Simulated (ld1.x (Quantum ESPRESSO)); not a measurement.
Gd (Z = 64): RRKJ pseudisation with LDA (PZ), fully relativistic reference atom.

ld1.x (Quantum ESPRESSO) 7.5 input, shortened:

```
&input
   title='Gd', zed=64., rel=2, dft='PZ', iswitch=3,
   config='[Xe] 4f7 5d1 6s1 6p0', rel_dist='average'
 /
 &inputp
   pseudotype=2, tm=.false., lloc=0,
   nlcc=.true., rcore=0.40
 /
3
5P  2  1   6.00   0.00  2.65  2.65  0.0
5D  3  2   1.00   0.00  0.70  0.70  0.0
5S  1  0   2.00   0.00  1.75  1.75  0.0
 &test
   configts(1)='5s2 5p6 5d1 6s1 6p0'
 /
```

Open shells are filled in proportion to 2j + 1 (rel_dist='average').

Occupied shells without a wave of their own: 6s. They enter only through the test configuration that unscreens the potential, and ld1.x also counts them in the model core charge.

All-electron outer shells of the reference configuration (LDA (PZ), scalar-relativistic, ld1.x):

| shell | level (eV) | outermost node (bohr) | outermost maximum (bohr) |
| --- | --- | --- | --- |
| 5s | -56.29 | 0.65 | 1.20 |
| 5p | -33.77 | 0.70 | 1.35 |
| 4f | -15.32 | – | 0.56 |
| 6s | -9.55 | 1.59 | 3.17 |
| 5d | -8.65 | 0.79 | 1.95 |
| 6p | -5.89 | 1.90 | 4.02 |

Does this generation succeed?

No. ld1.x (Quantum ESPRESSO) 7.5 stopped with "run_pseudo: Errors in PS-KS equation": the pseudo-atom solver did not find the valence states with the expected number of nodes, which is the usual sign of a ghost state. The 5d radius of 0.70 bohr lies inside the outermost node of the all-electron wave at 0.79 bohr. Before that it printed "Warning: n=3, l=2 expected 0 nodes, found 1".

Run time: the calculation behind this lasted 0.8 s of wall time on one thread (processor not recorded).
